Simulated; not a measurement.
Values are calculated unless marked as measured or tabulated.
Hs+, configuration [Rn] 5f14 6d5 7s2. Code: a radial shooting solver on a logarithmic mesh with Libxc functionals. Model: scalar-relativistic Kohn-Sham, PBE, spin-polarised, spherical densities, finite nucleus; open shells are filled with parallel spins first (spin-orbit coupling, left out, can overturn this in heavy ions); Fermi nuclear charge, rms radius 5.97 fm (estimated from 0.836 A^(1/3) + 0.57 fm).

Radial electron density D(r) = 4 pi r^2 rho(r):

```
   r/bohr * D(r) (the largest magnitude, 223, reaches the edge; | marks zero)
 0.002579 |                              *
 0.003524 |                                    *
 0.004814 |                                       *
 0.006576 |                                        *
 0.008984 |                                     *
  0.01227 |                                  *
  0.01677 |                                    *
  0.02291 |                                              *
   0.0313 |                                                      *
  0.04275 |                                                  *
  0.05841 |                                           *
   0.0798 |                                                  *
    0.109 |                                                   *
   0.1489 |                                     *
   0.2035 |                                        *
    0.278 |                                  *
   0.3797 |                 *
   0.5188 |                *
   0.7087 |            *
   0.9682 |      *
    1.323 |   *
    1.807 | *
    2.469 |*
    3.373 *
    4.608 *
    6.295 *
      8.6 *
```

D(r) has 5 maxima, at r = 0.00588, 0.0331, 0.0952, 0.226, 0.523 bohr, and minima at 0.0131, 0.0584, 0.164, 0.439 bohr, inside which lie 1.78, 10.54, 30.35, 63.01 electrons.

Timing: the run behind this needed 0.48 s (wall time) on one thread (processor not recorded).
